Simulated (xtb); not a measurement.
C₄H₁₃N₂Si, doublet, at a GFN2-xTB geometry; GFN1-xTB with GBSA(toluene) in xtb 6.7.1.

Here is a job for xtb.
```
$ xtb mol.xyz --gfn 1 --uhf 1 --gbsa toluene --json

# file mol.xyz
20

C     -1.43929946    -0.60210120    -1.25874826
C     -1.11452609     0.20299093    -0.00210525
C     -1.97587689     1.47610705     0.02691534
C     -1.42085974    -0.63418313     1.25117763
N      0.26488671     0.60490912    -0.02862849
Si     1.65063037    -0.40958775    -0.38545330
N      2.72299624    -0.15477223     0.86701315
H     -1.14453952    -0.04278405    -2.14260525
H     -0.90836043    -1.54938180    -1.25735933
H     -2.50650997    -0.80396194    -1.30865345
H     -3.03191333     1.21875563     0.02313012
H     -1.76524936     2.05933086     0.92126911
H     -1.76120123     2.08994003    -0.84471760
H     -0.80785869    -1.53149875     1.25260894
H     -2.47017268    -0.91815535     1.27051360
H     -1.19386753    -0.06451951     2.14963564
H      0.45383763     1.28877014     0.69041255
H      1.23426674    -1.81697012    -0.24123353
H      1.90490639    -0.13726150    -1.80647459
H      3.67602941     0.13412487     0.71769085
```

It wrote (shortened):

```
   ID    Z sym.   atoms
    1    6 C      1-4
    2    7 N      5, 7
    3   14 Si     6
    4    1 H      8-20

           -------------------------------------------------
          |                Calculation Setup                |
           -------------------------------------------------

           -------------------------------------------------
          |                 G F N 1 - x T B                 |
           -------------------------------------------------

      * Solvation model:               GBSA
        Solvent                        toluene
        Parameter file                 internal GFN1-xTB/GBSA
        Dielectric constant                7.0000E+00
        Reference state                gsolv [1 M gas/solution]
        Free energy shift                  4.2288E-03 Eh       2.6536E+00 kcal/mol
        Temperature                        2.9815E+02 K
        Density                            8.6700E-01 kg/L
        Solvent mass                       9.2140E+01 g/mol
        Interaction kernel             Still
        Born radius scaling (c1)           1.5977E+00
        Born radii integrator          GBOBC
        Born offset                        5.3290E-02 a0       1.0070E-01 AA
        H-bond correction              false
        Ion screening                  false
        Surface tension                    1.0000E-05 Eh       1.5569E+01 dyn/cm
        Grid points                               230 per atom

          ...................................................
          :                      SETUP                      :
          :.................................................:
          :  # basis functions                  60          :
          :  # atomic orbitals                  59          :
          :  # shells                           41          :
          :  # electrons                        43          :
          :  # halogen bonds                     0          :
          :  max. iterations                   250          :
          :  Hamiltonian                  GFN1-xTB          :
          :  restarted?                      false          :
          :  GBSA solvation                   true          :
          :  PC potential                    false          :
          :  electronic temp.          300.0000000     K    :
          :  accuracy                    1.0000000          :
          :  -> integral cutoff          0.2500000E+02      :
          :  -> integral neglect         0.1000000E-07      :
          :  -> SCF convergence          0.1000000E-05 Eh   :
          :  -> wf. convergence          0.2000000E-04 e    :
          :  Broyden damping             0.4000000          :
          :  net charge                          0          :
          :  unpaired electrons                  1          :
          ...................................................

 iter      E             dE          RMSdq      gap      omega  full diag
   1    -23.9005264 -0.239005E+02  0.748E+00    5.67       0.0  T
   2    -23.9545636 -0.540372E-01  0.479E+00    5.90       1.0  T
   3    -23.8553662  0.991973E-01  0.329E+00    5.65       1.0  T
   4    -24.0240037 -0.168637E+00  0.422E-01    6.38       1.0  T
   5    -24.0263708 -0.236717E-02  0.123E-01    6.46       1.0  T
   6    -24.0265405 -0.169665E-03  0.356E-02    6.42       1.0  T
   7    -24.0265659 -0.253511E-04  0.108E-02    6.44       2.1  T
   8    -24.0265659 -0.842651E-07  0.507E-03    6.44       4.4  T
   9    -24.0265661 -0.166069E-06  0.195E-03    6.44      11.4  T
  10    -24.0265662 -0.560674E-07  0.437E-04    6.44      51.2  T
  11    -24.0265661  0.109635E-07  0.791E-04    6.44      28.3  T
  12    -24.0265662 -0.142174E-07  0.242E-04    6.44      92.3  T
  13    -24.0265662 -0.146028E-08  0.667E-06    6.44    3353.2  T
  14    -24.0265662 -0.671463E-12  0.502E-06    6.44    4454.9  T

   *** convergence criteria satisfied after 14 iterations ***

[...]
         :: total energy             -23.745980520966 Eh    ::
[...]
        30                         -0.0800303              -2.1777
        31                         -0.0707549              -1.9253
        32                         -0.0626028              -1.7035
        33                         -0.0564484              -1.5360
       ...                                ...                  ...
        59                          1.4892527              40.5246
      -------------------------------------------------------------
                  HL-Gap            0.2365626 Eh            6.4372 eV
             Fermi-level           -0.3402782 Eh           -9.2594 eV

  Mulliken/CM5 charges         n(s)   n(p)   n(d)
     1C    -0.10187 -0.24409   1.016  3.086  0.000
     2C     0.16900  0.19594   1.058  2.773  0.000
     3C    -0.10743 -0.25102   1.021  3.087  0.000
     4C    -0.10369 -0.24699   1.022  3.082  0.000
     5N    -0.35376 -0.67447   1.477  3.877  0.000
     6Si    0.30831  0.19538   1.103  1.739  0.849
     7N    -0.46728 -0.70671   1.536  3.931  0.000
     8H     0.04047  0.09720   0.960  0.000  0.000
     9H     0.04326  0.10061   0.957  0.000  0.000
    10H     0.03537  0.08912   0.965  0.000  0.000
    11H     0.03805  0.09167   0.962  0.000  0.000
    12H     0.03476  0.09004   0.965  0.000  0.000
    13H     0.03836  0.09404   0.962  0.000  0.000
    14H     0.04178  0.09840   0.958  0.000  0.000
    15H     0.03735  0.09090   0.963  0.000  0.000
    16H     0.03589  0.09127   0.964  0.000  0.000
    17H     0.21796  0.42094   0.782  0.000  0.000
    18H    -0.05063  0.03996   1.051  0.000  0.000
    19H    -0.06902  0.02047   1.069  0.000  0.000
    20H     0.21312  0.40734   0.787  0.000  0.000

Wiberg/Mayer (AO) data.
largest (>0.10) Wiberg bond orders for each atom

 ---------------------------------------------------------------------------
     #   Z sym  total        # sym  WBO       # sym  WBO       # sym  WBO
 ---------------------------------------------------------------------------
     1   6 C    3.996 --     2 C    1.000    10 H    0.984     8 H    0.983
                             9 H    0.971
     2   6 C    3.958 --     1 C    1.000     3 C    0.981     4 C    0.975
                             5 N    0.968
     3   6 C    3.995 --    13 H    0.986    12 H    0.985    11 H    0.984
                             2 C    0.981
     4   6 C    3.995 --    16 H    0.985    15 H    0.985    14 H    0.979
                             2 C    0.975
     5   7 N    3.318 --     6 Si   1.118     2 C    0.968    17 H    0.912
                             7 N    0.221
     6  14 Si   4.736 --     7 N    1.650     5 N    1.118    19 H    0.924
                            18 H    0.882
     7   7 N    2.938 --     6 Si   1.650    20 H    0.915     5 N    0.221
     8   1 H    1.004 --     1 C    0.983
     9   1 H    1.005 --     1 C    0.971
    10   1 H    1.002 --     1 C    0.984
    11   1 H    1.002 --     3 C    0.984
    12   1 H    1.004 --     3 C    0.985
    13   1 H    1.005 --     3 C    0.986
    14   1 H    1.006 --     4 C    0.979
    15   1 H    1.003 --     4 C    0.985
    16   1 H    1.003 --     4 C    0.985
    17   1 H    0.965 --     5 N    0.912
    18   1 H    0.991 --     6 Si   0.882
    19   1 H    0.992 --     6 Si   0.924
    20   1 H    0.958 --     7 N    0.915
 ---------------------------------------------------------------------------

Topologies differ in total number of bonds
Writing topology from bond orders to xtbtopo.mol

 dipole moment from electron density (au)
     X       Y       Z
  -0.8641   0.5913  -0.2388  total (Debye):    2.730

           -------------------------------------------------
          | TOTAL ENERGY              -23.745980520966 Eh   |
          | GRADIENT NORM               0.033178092287 Eh/α |
          | HOMO-LUMO GAP               6.437195853134 eV   |
           -------------------------------------------------

normal termination of xtb
```
